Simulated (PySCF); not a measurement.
# A computed series [M(mal)]+

Computed with PySCF 2.14.0, PBE0, def2-SVP on the ligands, density fitting, scalar-relativistic core potentials, no spin-orbit coupling, vacuum. Each member is relaxed from one template within its symmetry. Distances are means of the shortest metal–ligand contacts, charges and spins Mulliken's; removal energies are rigid, with the ligand's formal charge and no counterpoise, so too large; for an anion taken off a cation in vacuum most of it is the attraction of opposite charges, and multiply charged cations can part far more cheaply with an electron moved from ligand to metal. lcecp potentials hold a fixed number of 4f electrons in the core, out of states, spins and gaps. Ligands: mal malondialdehyde enolate.

```csv
metal,basis on the metal,point group,M–mal (Å),charge on M (e),removal of one mal (eV),"strongest infrared band, degenerate modes summed (cm⁻¹)",unstable modes (below −25 cm⁻¹)
Sm,lcecp-0-SVP with ECP52,C2v,2.285,1.34,14.15,1701,0
```

Task: Order these by the M–mal distance, lowest first.
A. Ce, lcecp-0-SVP with ECP48
B. Hg, def2-SVP with ECP60
C. Gd, lcecp-0-SVP with ECP54
D. Ra, CRENBL with ECP78
E. Tm, lcecp-0-SVP with ECP59

Result: B (2.141), E (2.214), C (2.262), A (2.347), D (2.483).

Task: What else do they give?

Result: 
```json
{"metal": "Ce", "basis on the metal": "lcecp-0-SVP with ECP48", "point group": "C2v", "M–mal (Å)": "2.347", "charge on M (e)": "1.37", "removal of one mal (eV)": "13.76", "strongest infrared band, degenerate modes summed (cm⁻¹)": "1702", "unstable modes (below −25 cm⁻¹)": "0"}
{"metal": "Gd", "basis on the metal": "lcecp-0-SVP with ECP54", "point group": "C2v", "M–mal (Å)": "2.262", "charge on M (e)": "1.34", "removal of one mal (eV)": "14.28", "strongest infrared band, degenerate modes summed (cm⁻¹)": "1700", "unstable modes (below −25 cm⁻¹)": "0"}
{"metal": "Tm", "basis on the metal": "lcecp-0-SVP with ECP59", "point group": "C2v", "M–mal (Å)": "2.214", "charge on M (e)": "1.32", "removal of one mal (eV)": "14.59", "strongest infrared band, degenerate modes summed (cm⁻¹)": "1700", "unstable modes (below −25 cm⁻¹)": "0"}
{"metal": "Hg", "basis on the metal": "def2-SVP with ECP60", "point group": "C2v", "M–mal (Å)": "2.141", "charge on M (e)": "1.06", "removal of one mal (eV)": "18.46", "strongest infrared band, degenerate modes summed (cm⁻¹)": "1662", "unstable modes (below −25 cm⁻¹)": "0"}
{"metal": "Ra", "basis on the metal": "CRENBL with ECP78", "point group": "C2v", "M–mal (Å)": "2.483", "charge on M (e)": "1.51", "removal of one mal (eV)": "12.78", "strongest infrared band, degenerate modes summed (cm⁻¹)": "1711", "unstable modes (below −25 cm⁻¹)": "0"}
```

From Ce to Tm the M–mal distance shrinks by 0.13 Å, the lanthanide contraction, and the energy to remove one mal rises by 0.83 eV.

One start shape was tried for each, so a minimum needn't be the lowest isomer. Oxidation states forced by the potential, rare, strongly oxidising or of another configuration in reality: [Ce(mal)]+, [Gd(mal)]+.

Cost: 24 timed runs behind this (inputs of 9 atoms) needed 0.1 s to 2.5 min of wall time each (median 26 s), on 2 threads of various AMD EPYC, Arm Neoverse and Intel Xeon processors. The hosts were shared with other jobs, which can slow a run.
